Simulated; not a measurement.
Consider the ligand exchange at a B–O bond: `BO[SiH2]C#C` + `N[SiH](F)F` → `BN[SiH](F)F` + `C#C[SiH2]O`.

Isolated molecules relaxed with PBE0-D4/def2-TZVP; ΔE leaves out vibrations. CCSD(T)/CBS is the MP2 limit (def2-TZVPP, def2-QZVPP) plus CCSD(T) − MP2 in def2-TZVPP, frozen cores. This one scheme is used for every species. Functionals use def2-TZVPP. B3LYP here is the variant with VWN-RPA as its local correlation; programs differ in this. One conformer a species, not always the lowest.

```
          level  ΔE (kJ/mol)
        BLYP-D4          3.2
         B2PLYP          4.4
           BLYP          4.0
         r2SCAN          1.8
          B3LYP          5.0
CCSD/def2-TZVPP          3.4
  MP2/CBS(def2)          2.5
 CCSD/CBS(def2)          4.2
```

**Question.** What does CCSD(T)/CBS give? (Estimate.)

**Answer.** The calculation gave: +2.7 kJ/mol. The listed levels differ from it by 0.5, 1.7, 1.3, -0.9, 2.3, 0.7, -0.2, 1.5 kJ/mol.

**Question.** What do rigid-rotor, harmonic-oscillator terms from PBE0-D4/def2-TZVP frequencies (298.15 K, 1 bar) make of the CCSD(T)/CBS value? (Best estimate.)

**Answer.** The program gave: ΔZPE = +2.6 kJ/mol, ΔH = +4.1 kJ/mol, ΔS = -6 J/(mol·K), ΔG = +6.0 kJ/mol. Modes under 50 cm⁻¹ make the entropy rough.

Largest T1 diagnostic among the species: 0.014.

Leaving LDA and LC-ωPBE aside and taking each functional with its dispersion term where it has one, the values, not all of them listed here, spread over 9.5 kJ/mol, from revPBE-D4 to BHLYP-D4. From BLYP to BHLYP (50 % exact exchange), in def2-TZVPP and without D4, ΔE moves by +3.2 kJ/mol.

CCSD(T)/CBS has its own doubt, a few kJ/mol and more with outer-core shells, so smaller differences from it don't rank the levels.

Wall times of runs on species here (7 to 10 atoms): revPBE-D4/def2-TZVPP single point (4 runs), 1.6 to 2.2 s each; PBE0-D4/def2-TZVPP single point (4 runs), 2.6 to 2.9 s each; MP2/def2-QZVPP single point (3 runs), 16 to 25 s each; PBE0-D4/def2-TZVP vibrational analysis (4 runs), 71 s to 2.5 min each. They ran on 2 threads of various AMD EPYC, Arm Neoverse and Intel Xeon processors. The hosts were shared, so the times are rough. The program was a development build.
